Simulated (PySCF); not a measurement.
Species: Mo(CNH)(CO)5, C6HMoNO5 (singlet state).
Structure used (PBE0-D3(BJ)/def2-SVP), in Å, numbered top down from 1:
```
atom  x, y, z in Å
Mo1   -0.0024   -0.0024   -0.3197
C2     0.0013   -0.0084    1.7742
N3     0.0031   -0.0120    2.9471
H4     0.0070   -0.0152    3.9482
C5    -0.0042    0.0028   -2.3566
O6    -0.0044    0.0053   -3.5012
C7     2.0453   -0.0160   -0.3107
O8     3.1887   -0.0229   -0.3034
C9    -2.0501    0.0123   -0.3052
O10   -3.1934    0.0207   -0.2945
C11    0.0118    2.0456   -0.3053
O12    0.0193    3.1889   -0.2974
C13   -0.0167   -2.0495   -0.3170
O14   -0.0248   -3.1930   -0.3153
```

Method: PBE0-D3(BJ)/def2-SVP geometry optimisation, gas phase, def2 core potentials past Kr (PySCF).

Problem. Which atoms are bound to Mo1, and at what distances?

Solution. 6 atoms: C5 2.037 Å, C13 2.047 Å, C7 2.048 Å, C9 2.048 Å, C11 2.048 Å, C2 2.094 Å. The nearest atom not counted as bound is O6, at 3.18 Å (others tie with it).

Problem. List the angles at Mo1.

Solution. 
```tsv
angle	degrees	distance of the outer atoms (Å)
C2–Mo1–C5	179.9	4.13
C11–Mo1–C13	179.5	4.10
C7–Mo1–C9	179.3	4.10
C5–Mo1–C9	90.4	2.90
C5–Mo1–C7	90.3	2.90
C5–Mo1–C11	90.3	2.90
C5–Mo1–C13	90.2	2.89
C7–Mo1–C13	90.0	2.90
C9–Mo1–C13	90.0	2.90
C7–Mo1–C11	90.0	2.90
C9–Mo1–C11	90.0	2.90
C2–Mo1–C13	89.8	2.92
C2–Mo1–C11	89.8	2.92
C2–Mo1–C9	89.7	2.92
C2–Mo1–C7	89.6	2.92
```

Problem. What is the shape at Mo1?

Solution. Octahedral: the three widest angles are 179.9°, 179.5° and 179.3°, the others run from 89.6° to 90.4°. The Mo–C distances aren't all alike: 2.037 to 2.094 Å.

Problem. What are the other bond lengths?

Solution. C2–N3 1.173 Å; C5–O6 1.145 Å; C7–O8 and 3 like bonds 1.143 Å. (A selection.)

Problem. Give some angles away from the centre.

Solution. Mo1–C2–N3 180.0°, Mo1–C5–O6 180.0°, Mo1–C7–O8 179.9°.

Point group: C4v (every atom within 0.08 Å of its image). Charge 0, singlet. No PBE0-D3(BJ)/def2-SVP frequencies stand behind this structure, so it isn't proved a minimum.

Run time: a run of the PBE0-D3(BJ)/def2-SVP geometry optimisation behind this (14 atoms in its input) took 6.8 min (wall time) on one thread of Arm Neoverse V2, with a peak memory of 1.2 GiB. The host was shared with other jobs, which can slow a run.
